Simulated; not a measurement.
All-electron atom: the neptunium ion Np41+ in [Kr] 4d10 4f6 (the NIST ground configuration).

Method: non-relativistic Kohn-Sham, LDA (Slater exchange, Perdew-Wang correlation), spin-unpolarised, spherical densities, point nucleus; relativity is left out, which matters for an element this heavy; computed with a radial shooting solver on a logarithmic mesh with Libxc functionals.

Energy parts (eV):
| part | energy |
|---|---|
| total | -689753.41 |
| kinetic | 689618.10 |
| electron-nucleus | -1547590.89 |
| Hartree | 178151.83 |
| exchange-correlation | -9932.44 |

Orbitals (lengths in bohr, moments of r in powers of bohr):
orbital,occ.,eigenvalue (eV),<1/r>,<r^2>,<r^4>
1s,2,-104308.8,92.40,0.0003534,3.143e-07
2s,2,-19473.82,21.92,0.005420,0.00004904
2p,6,-18904.99,21.98,0.003977,0.00003035
3s,2,-6104.994,8.693,0.03223,0.001530
3p,6,-5829.072,8.658,0.02935,0.001321
3d,10,-5314.085,8.599,0.02215,0.0008368
4s,2,-2583.902,4.160,0.1320,0.02420
4p,6,-2455.733,4.103,0.1304,0.02401
4d,10,-2220.000,3.990,0.1241,0.02269
4f,6,-1907.433,3.813,0.1048,0.01757

The highest occupied level is 4f at -1907.4 eV. Summed over all electrons, <r^2> = 3.414 bohr^2, which gives a Langevin (diamagnetic) susceptibility term of -2.7 x 10^-6 cm^3/mol. For comparison, the ionisation energy in NIST's Atomic Spectra Database is 1910 eV (theoretical). In exact Kohn-Sham theory the highest level is minus the ionisation energy; the functional's error, spin-orbit coupling or QED terms that a run lacks, the filling of open shells and the uncertainty of a tabulated value can all part the two. The electron density at the nucleus is 5.796e+05 e/bohr^3. Virial ratio -V/T = 2.00020. The density falls to 0.001 e/bohr^3 at r = 0.97 bohr.

Beside tabulated values, note that spin-unpolarised runs miss the spin-polarisation part of the exchange energy of open shells.

Time and hardware: the calculation behind this took 0.07 s on one thread (processor not recorded).
